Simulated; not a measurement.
Program: an electronic-structure code. Geometries: PBE0-D4/def2-TZVP. ΔE: electronic, gas phase. CCSD(T)/CBS adds triple-zeta CCSD(T) − MP2 to the extrapolated MP2 energy (def2 sets, frozen cores). This one scheme is used for every species. DFT in def2-TZVPP. def2 core potentials past Kr. For In outer-core shells are correlated without core-valence functions, which leaves a few kJ/mol of doubt a bond. Each species was taken in one conformer, which may not be the lowest.

Consider the formal exchange of groups at the In–N bond: `O=C=[N][InH2]` + propane → `C[CH](C)[InH2]` + `N=C=O`.

(1) Is it downhill or uphill in electronic energy at CCSD(T)/CBS, and by how much? (An estimate is asked.)

(2) What do these levels give: PBE-D4, revPBE-D4, r2SCANh-D4, ωB97X-V, PBE-QIDH, r2SCAN0? (An estimate is asked.)

Largest T1 diagnostic among the species: 0.018.

## Answers

(1) The program gave: Uphill: ΔE = +1.26 eV.

(2) Computed: PBE-D4 1.14, revPBE-D4 1.14, r2SCANh-D4 1.28, ωB97X-V 1.30, PBE-QIDH 1.30, r2SCAN0 1.31 eV.

The D4 term adds −0.07 eV with B3LYP and −0.04 eV with PBE0; it sums over pairs of atoms, weighted by their polarisabilities, and B3LYP, whose exchange is more repulsive, gets the larger term. From BLYP to BHLYP (50 % exact exchange), in def2-TZVPP and without D4, ΔE moves by +0.16 eV.

B3LYP here is the variant with VWN-RPA as its local correlation; programs differ in this.

Wall-clock times of runs on species here (4 to 13 atoms): revPBE-D4/def2-TZVPP single point (4 runs), 0.6 to 4.9 s each; PBE-D4/def2-TZVPP single point (4 runs), 0.7 to 6 s each; PBE0-D4/def2-TZVP relaxation (4 runs), 12 to 79 s each; PBE0-D4/def2-TZVP vibrational analysis (4 runs), 16 s to 10 min each. They ran on 2 to 4 threads of Intel Xeon 6975P-C (where recorded). Some hosts were shared, so the times are rough. The program was a development build.
